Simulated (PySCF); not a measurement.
Isomers of C7H11FO, mass 130.079 u with the commonest isotopes. Method: PBE0/pcSseg-1 in PySCF (dipole) on a GFN2-xTB geometry, gas phase. One conformer each, none proved a minimum here; rigid rotors.

Question: Order these by dipole moment, smallest first.
A. `[CH3:1]/[C:2](=[CH:3]/[C:4](=[O:5])[F:6])[CH:7]([CH3:8])[CH3:9]` with C2–C3–C4–O5 0°, C1–C2–C7–C8 -117°
B. `[CH3:1][C:2]1([C:3](=[O:4])[F:5])[CH2:6][CH2:7][CH2:8][CH2:9]1` with C1–C2–C3–O4 120°, C1–C2–C6–C7 -117°, C2–C6–C7–C8 -30°, C6–C7–C8–C9 42°, C7–C8–C9–C2 -38°
C. `[CH2:1]=[CH:2][C@:3]([CH3:4])([CH2:5][CH3:6])[C:7](=[O:8])[F:9]` with C1–C2–C3–C4 64°, C2–C3–C5–C6 -60°, C2–C3–C7–O8 -3°
D. `[OH:1][CH2:2][C@@H:3]1[C@H:4]2[CH2:5][C@H:6]([CH2:7]2)[C@H:8]1[F:9]` with H–O1–C2–C3 52°, O1–C2–C3–C4 165°
E. `[CH3:1][CH2:2][C@@:3]1([CH3:4])[CH2:5][C@H:6]1[C:7](=[O:8])[F:9]` with C1–C2–C3–C4 64°, C5–C6–C7–O8 21°

Answer: D (2.13 D), C (3.05 D), B (3.19 D), E (3.67 D), A (4.28 D).

Question: Order these by rotational constant A, largest first.
A. `[CH3:1][CH2:2][C@@:3]1([CH3:4])[CH2:5][C@H:6]1[C:7](=[O:8])[F:9]` with C1–C2–C3–C4 64°, C5–C6–C7–O8 21°
B. `[CH3:1][C:2]1([C:3](=[O:4])[F:5])[CH2:6][CH2:7][CH2:8][CH2:9]1` with C1–C2–C3–O4 120°, C1–C2–C6–C7 -117°, C2–C6–C7–C8 -30°, C6–C7–C8–C9 42°, C7–C8–C9–C2 -38°
C. `[CH2:1]=[CH:2][C@:3]([CH3:4])([CH2:5][CH3:6])[C:7](=[O:8])[F:9]` with C1–C2–C3–C4 64°, C2–C3–C5–C6 -60°, C2–C3–C7–O8 -3°
D. `[CH3:1]/[C:2](=[CH:3]/[C:4](=[O:5])[F:6])[CH:7]([CH3:8])[CH3:9]` with C2–C3–C4–O5 0°, C1–C2–C7–C8 -117°

Answer: B (2463 MHz), A (2206 MHz), D (2148 MHz), C (2009 MHz).

Question: Order these by rotational constant C, smallest first.
A. `[CH3:1]/[C:2](=[CH:3]/[C:4](=[O:5])[F:6])[CH:7]([CH3:8])[CH3:9]` with C2–C3–C4–O5 0°, C1–C2–C7–C8 -117°
B. `[CH2:1]=[CH:2][C@:3]([CH3:4])([CH2:5][CH3:6])[C:7](=[O:8])[F:9]` with C1–C2–C3–C4 64°, C2–C3–C5–C6 -60°, C2–C3–C7–O8 -3°
C. `[CH3:1][CH2:2][C@@:3]1([CH3:4])[CH2:5][C@H:6]1[C:7](=[O:8])[F:9]` with C1–C2–C3–C4 64°, C5–C6–C7–O8 21°
D. `[OH:1][CH2:2][C@@H:3]1[C@H:4]2[CH2:5][C@H:6]([CH2:7]2)[C@H:8]1[F:9]` with H–O1–C2–C3 52°, O1–C2–C3–C4 165°

Answer: A (930.6 MHz), C (1084 MHz), D (1135 MHz), B (1228 MHz).

```csv
SMILES,point group,Ia (u·Å²),Ib (u·Å²),Ic (u·Å²),κ,μa (D),μb (D),μc (D)
C/C(=C/C(=O)F)C(C)C,–,235.27,419.12,543.09,-0.55,3.65,2.23,0.00
C=C[C@](C)(CC)C(=O)F,C1,251.60,369.67,411.58,-0.64,2.41,0.67,1.76
CC[C@@]1(C)C[C@H]1C(=O)F,C1,229.08,398.77,466.06,-0.67,3.27,1.59,0.55
CC1(C(=O)F)CCCC1,C1,205.17,377.40,412.31,-0.82,2.54,1.81,0.66
OC[C@@H]1[C@H]2C[C@H](C2)[C@H]1F,C1,201.74,342.12,445.37,-0.50,1.09,1.64,0.81
```

Cost: 5 timed runs behind this (PBE0/pcSseg-1 NMR shielding; inputs of 20 atoms) took 38 to 96 s of wall time each (median 57 s), on one thread of Arm Neoverse V1 or Intel Xeon Platinum 8259CL (where recorded). Some hosts were shared with other jobs.
